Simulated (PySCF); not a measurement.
Record of a relaxation.

Species: Mo(CO)6, C6MoO6 (singlet state).
Bonds: Mo1–C2, Mo1–C4, Mo1–C6, Mo1–C8, Mo1–C10, Mo1–C12, C2–O3, C4–O5, C6–O7, C8–O9, C10–O11, C12–O13.

Method: PySCF 2.14.0, PBE0-D3(BJ)/def2-SVP geometry optimisation, gas phase, def2 core potentials past Kr; density fitting, grid level 1; the optimiser is geomeTRIC in internal coordinates, started from a GFN2-xTB structure with every atom displaced at random (about 0.03 Å). The frame can shift and turn from step to step; on so coarse a grid that alone can change the energy by a few meV, and forces under 0.02 eV/Å are noise.

Step 0: E = -20328.0022 eV, largest atomic force 6.480 eV/Å
```
atom  x, y, z in Å  |  force x, y, z in eV/Å
Mo1     0.063   -0.076    0.014   -1.745   4.854  -1.122
C2     -0.031   -0.012    1.975    0.208  -0.648  -1.130
O3     -0.094   -0.001    3.090   -0.191   0.243   3.328
C4      0.107    0.017   -1.988   -0.707  -0.813  -3.460
O5     -0.002    0.003   -3.144    0.483   0.318   2.171
C6      1.970    0.017   -0.004    6.403  -0.905   0.422
O7      3.145   -0.009   -0.006   -3.033   0.430  -0.121
C8     -1.931    0.003   -0.027   -6.198  -0.912   0.521
O9     -3.117   -0.012    0.034    4.660   0.353  -0.419
C10    -0.014    1.973    0.038    0.252   0.191  -0.096
O11    -0.038    3.106    0.040   -0.101   0.614   0.054
C12     0.032   -1.977    0.023    0.226   0.823  -0.131
O13    -0.060   -3.083   -0.021   -0.257  -4.548  -0.017
```

Step 1: E = -20328.9920 eV, largest atomic force 1.698 eV/Å
```
atom  x, y, z in Å  |  force x, y, z in eV/Å
Mo1     0.039   -0.037   -0.002   -0.363   1.605  -0.112
C2      0.026   -0.030    2.035   -0.209  -0.153  -0.340
O3      0.010   -0.027    3.171    0.054   0.047   0.631
C4      0.029    0.029   -2.051   -0.234  -0.403  -0.562
O5     -0.075    0.034   -3.191    0.209   0.134   0.416
C6      2.050    0.001    0.067    1.666  -0.324  -0.055
O7      3.201   -0.013    0.101   -1.006   0.143  -0.004
C8     -2.009    0.002   -0.074   -1.155  -0.393   0.351
O9     -3.158    0.003   -0.055    0.967   0.121  -0.161
C10    -0.022    2.043    0.004    0.185  -0.469  -0.018
O11    -0.048    3.180    0.003   -0.059   0.267   0.020
C12     0.027   -2.051    0.018   -0.120   0.079  -0.265
O13    -0.041   -3.186   -0.002    0.066  -0.655   0.098
```

Step 2: E = -20329.0377 eV, largest atomic force 0.633 eV/Å
```
atom  x, y, z in Å  |  force x, y, z in eV/Å
Mo1     0.035   -0.016    0.005   -0.321   0.302  -0.160
C2     -0.113    0.005    2.052    0.439  -0.103   0.163
O3     -0.189    0.026    3.192   -0.107   0.013  -0.139
C4      0.082   -0.005   -2.051   -0.285  -0.008   0.249
O5      0.048    0.001   -3.190    0.110   0.008  -0.202
C6      2.082    0.017   -0.057   -0.113  -0.132   0.394
O7      3.221    0.029   -0.092    0.215   0.040  -0.099
C8     -2.024   -0.033    0.015    0.623   0.035  -0.104
O9     -3.159   -0.035    0.047   -0.566  -0.014  -0.015
C10     0.034    2.041    0.053   -0.040  -0.181  -0.131
O11     0.030    3.180    0.079    0.011   0.146   0.037
C12     0.016   -2.060   -0.008   -0.030  -0.356  -0.015
O13    -0.032   -3.203   -0.021    0.062   0.250   0.021
```

Step 3: E = -20329.0747 eV, largest atomic force 0.485 eV/Å
```
atom  x, y, z in Å  |  force x, y, z in eV/Å
Mo1     0.016   -0.001   -0.005    0.030  -0.271   0.084
C2     -0.009   -0.017    2.048   -0.053   0.094   0.178
O3     -0.027   -0.014    3.190    0.013  -0.038  -0.192
C4      0.007    0.012   -2.058    0.009   0.056   0.179
O5     -0.032    0.027   -3.197    0.032  -0.022  -0.185
C6      2.072   -0.005    0.047   -0.382   0.084  -0.133
O7      3.210   -0.002    0.066    0.349  -0.029   0.046
C8     -2.038   -0.020   -0.042    0.466   0.111   0.077
O9     -3.176   -0.018   -0.051   -0.433  -0.043  -0.030
C10     0.006    2.044    0.012   -0.020   0.065   0.002
O11    -0.004    3.185    0.026    0.010   0.055  -0.004
C12     0.015   -2.051   -0.008   -0.071  -0.325  -0.026
O13    -0.009   -3.194   -0.006    0.049   0.264   0.003
```

Step 4: E = -20329.0807 eV, largest atomic force 0.126 eV/Å
```
atom  x, y, z in Å  |  force x, y, z in eV/Å
Mo1     0.016   -0.006    0.000   -0.039   0.032  -0.029
C2     -0.021   -0.014    2.051    0.011   0.015   0.011
O3     -0.047   -0.012    3.192    0.000  -0.010  -0.003
C4      0.021    0.012   -2.054   -0.036  -0.009  -0.021
O5     -0.006    0.025   -3.195    0.041   0.000   0.031
C6      2.070   -0.004    0.028    0.062   0.013  -0.018
O7      3.212   -0.004    0.039   -0.070  -0.003   0.008
C8     -2.037   -0.013   -0.029   -0.103   0.011   0.046
O9     -3.179   -0.014   -0.035    0.124  -0.008  -0.022
C10     0.001    2.049    0.014    0.022  -0.013   0.012
O11    -0.009    3.190    0.027   -0.003  -0.022  -0.007
C12     0.015   -2.058   -0.007   -0.038  -0.044  -0.007
O13    -0.005   -3.200   -0.009    0.029   0.037   0.000
```

Step 5: E = -20329.0817 eV, largest atomic force 0.043 eV/Å
```
atom  x, y, z in Å  |  force x, y, z in eV/Å
Mo1     0.011   -0.006    0.000    0.006   0.022  -0.013
C2     -0.023   -0.012    2.053    0.008  -0.004  -0.001
O3     -0.047   -0.012    3.194    0.002  -0.003   0.001
C4      0.021    0.010   -2.053   -0.027  -0.004  -0.005
O5      0.006    0.021   -3.194    0.027  -0.001   0.011
C6      2.065    0.002    0.023    0.016  -0.022  -0.005
O7      3.207    0.005    0.033   -0.024   0.006   0.004
C8     -2.040   -0.015   -0.025   -0.034   0.015   0.021
O9     -3.181   -0.019   -0.034    0.028  -0.004  -0.011
C10     0.007    2.047    0.016   -0.014  -0.007   0.002
O11     0.001    3.188    0.029    0.006  -0.006  -0.004
C12     0.008   -2.060   -0.009   -0.009   0.000   0.005
O13    -0.005   -3.201   -0.012    0.015   0.009  -0.004
```

Step 6: E = -20329.0822 eV, largest atomic force 0.079 eV/Å
```
atom  x, y, z in Å  |  force x, y, z in eV/Å
Mo1     0.005   -0.003    0.002    0.011  -0.061  -0.002
C2     -0.022   -0.014    2.055    0.012   0.006  -0.010
O3     -0.043   -0.019    3.196    0.003  -0.002   0.003
C4      0.023    0.011   -2.050   -0.006   0.004   0.015
O5      0.031    0.021   -3.191    0.003  -0.003  -0.019
C6      2.059   -0.006    0.016   -0.056   0.023   0.019
O7      3.200   -0.008    0.025    0.046  -0.005  -0.005
C8     -2.045   -0.006   -0.017    0.053  -0.010  -0.017
O9     -3.186   -0.009   -0.031   -0.079   0.004   0.007
C10    -0.004    2.048    0.014    0.019   0.012   0.011
O11    -0.010    3.189    0.021   -0.003   0.011  -0.004
C12     0.010   -2.058   -0.008   -0.004   0.050   0.008
O13     0.013   -3.199   -0.011    0.000  -0.029  -0.005
```

Step 7: E = -20329.0825 eV, largest atomic force 0.038 eV/Å
```
atom  x, y, z in Å  |  force x, y, z in eV/Å
Mo1     0.004   -0.004    0.002    0.013  -0.014   0.007
C2     -0.018   -0.014    2.054   -0.009  -0.003  -0.010
O3     -0.034   -0.019    3.196    0.007   0.001   0.008
C4      0.021    0.009   -2.051    0.001   0.003  -0.002
O5      0.028    0.018   -3.192    0.001  -0.002  -0.001
C6      2.057   -0.001    0.020   -0.018  -0.003   0.000
O7      3.198    0.000    0.031    0.010   0.001  -0.001
C8     -2.048   -0.009   -0.020   -0.005  -0.002  -0.007
O9     -3.189   -0.013   -0.034    0.001   0.003   0.005
C10     0.000    2.048    0.015   -0.006   0.009  -0.002
O11    -0.003    3.189    0.023    0.003  -0.003   0.000
C12     0.007   -2.058   -0.009    0.004   0.037   0.004
O13     0.008   -3.199   -0.013   -0.001  -0.026  -0.003
```

Step 8: E = -20329.0825 eV, largest atomic force under 0.02 eV/Å
```
atom  x, y, z in Å  |  force x, y, z in eV/Å
Mo1     0.004   -0.004    0.002    0.004  -0.002   0.000
C2     -0.018   -0.015    2.054   -0.006   0.003  -0.003
O3     -0.033   -0.021    3.196    0.005  -0.001   0.003
C4      0.021    0.009   -2.051    0.001  -0.001  -0.002
O5      0.029    0.018   -3.192    0.001  -0.001   0.002
C6      2.056   -0.001    0.021   -0.002  -0.003   0.001
O7      3.198    0.000    0.031   -0.001   0.001  -0.001
C8     -2.049   -0.009   -0.019   -0.004  -0.001  -0.002
O9     -3.190   -0.013   -0.033    0.003   0.002   0.003
C10     0.000    2.049    0.013   -0.005   0.003   0.003
O11    -0.003    3.190    0.020    0.003  -0.003  -0.001
C12     0.006   -2.057   -0.008    0.002   0.012  -0.001
O13     0.008   -3.198   -0.012    0.000  -0.009  -0.001
```

**Question.** Summarise the path.

**Answer.** The energy falls by 104.23 kJ/mol from step 0 to step 8; nine tenths of that is first reached at step 1. It falls at every step. The largest force goes from 6.480 to under 0.02 eV/Å. Among the bonds Mo1–C12 changes most, from 1.901 to 2.053 Å; the atoms move by 0.097 Å rms after alignment.

What follows is the cost of the whole optimisation. The run took 3.2 min wall, 7.6 min CPU on 2 threads, Intel Xeon Platinum 8488C (x86_64), no GPU (shared host), and the process peaked at 1.0 GiB of memory.
